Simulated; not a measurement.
`C[CH2][Al]([NH2])[F]` + `OCB(O)O` → `C[CH2][Al]([NH2])[OH]` + `OB(O)CF`  (redistribution)

Gas-phase electronic energies from the program, PBE0-D4/def2-TZVP geometries. CCSD(T)/CBS is the MP2 limit (def2-TZVPP, def2-QZVPP) plus CCSD(T) − MP2 in def2-TZVPP, frozen cores. Functionals use def2-TZVPP. B3LYP here is the variant with VWN-RPA as its local correlation; programs differ in this. One conformer a species, not always the lowest.

`C[CH2][Al]([NH2])[F]`:

Z-matrix (Å, degrees):
```
C
C 1 1.529
H 1 1.094 2 111.7
H 1 1.094 2 112.0 3 -120.1
H 1 1.094 2 111.7 3 119.8
Al 2 1.947 1 115.0 3 -59.9
H 2 1.097 1 110.3 3 177.6
H 2 1.097 1 110.3 3 62.6
F 6 1.656 2 120.4 1 179.9
N 6 1.762 2 123.1 1 -0.1
H 10 1.006 6 124.5 2 -0.0
H 10 1.007 6 125.1 2 -180.0
```

`OCB(O)O`:

```xyz
10

O    -0.318    1.423    0.838
C    -0.802    0.343    0.045
B     0.428   -0.594   -0.287
O     1.665   -0.282    0.181
O     0.234   -1.708   -1.041
H    -1.042    2.011    1.059
H    -1.260    0.702   -0.887
H    -1.575   -0.230    0.575
H     1.620    0.534    0.693
H     1.050   -2.199   -1.177
```

`C[CH2][Al]([NH2])[OH]`:

```xyz
13

C     0.257    0.488    1.793
C    -0.645   -0.416    0.952
Al   -0.290   -0.395   -0.966
N     0.996    0.621   -1.637
O    -1.241   -1.373   -1.982
H     0.014    0.437    2.859
H     0.172    1.537    1.495
H     1.311    0.213    1.692
H    -1.698   -0.147    1.105
H    -0.573   -1.453    1.300
H     1.254    0.701   -2.606
H     1.585    1.216   -1.076
H    -1.143   -1.429   -2.929
```

`OB(O)CF`:

```xyz
9

O     1.007   -0.469    1.097
B     0.270    0.174    0.155
O     0.472    1.458   -0.266
C    -0.930   -0.585   -0.539
F    -1.097   -1.880   -0.077
H     1.723    0.036    1.487
H     1.198    1.930    0.147
H    -1.868   -0.039   -0.379
H    -0.776   -0.625   -1.625
```

```tsv
level	ΔE (kJ/mol)
r2SCAN-D4	80.7
B2PLYP	81.3
B3LYP	78.9
HF/def2-TZVPP	78.5
SCS-MP2/def2-TZVPP	83.5
HF/def2-QZVPP	79.2
MP2/def2-QZVPP	87.1
HF/CBS(def2)	79.3
```

(1) What does CCSD(T)/CBS give? (Best estimate.)

Largest T1 diagnostic among the species: 0.012.

## Answers

(1) Computed: +84.5 kJ/mol. The listed levels differ from it by -3.8, -3.2, -5.6, -6.0, -1.0, -5.3, 2.6, -5.2 kJ/mol.

In def2-TZVPP, CCSD(T) changes the Hartree–Fock value by +4.7 kJ/mol (the triples alone add +0.1 kJ/mol) and MP2 changes it by +7.6 kJ/mol.

CCSD(T)/CBS has its own doubt, a few kJ/mol and more with outer-core shells, so smaller differences from it don't rank the levels.

Wall-clock times of runs on species here (9 to 13 atoms): PBE0-D4/def2-TZVPP single point (4 runs), 2 to 3.3 s each; r2SCAN-D4/def2-TZVPP single point (4 runs), 3.3 to 5.5 s each; MP2/def2-QZVPP single point (4 runs), 15 to 23 s each; PBE0-D4/def2-TZVP relaxation (4 runs), 17 to 29 s each; CCSD(T)/def2-TZVPP single point (4 runs), 64 s to 2.7 min each; PBE0-D4/def2-TZVP vibrational analysis (3 runs), 2.1 to 2.5 min each. They ran on 2 to 4 threads of various Arm Neoverse and Intel Xeon processors. The hosts were shared with other jobs. The program was a development build.
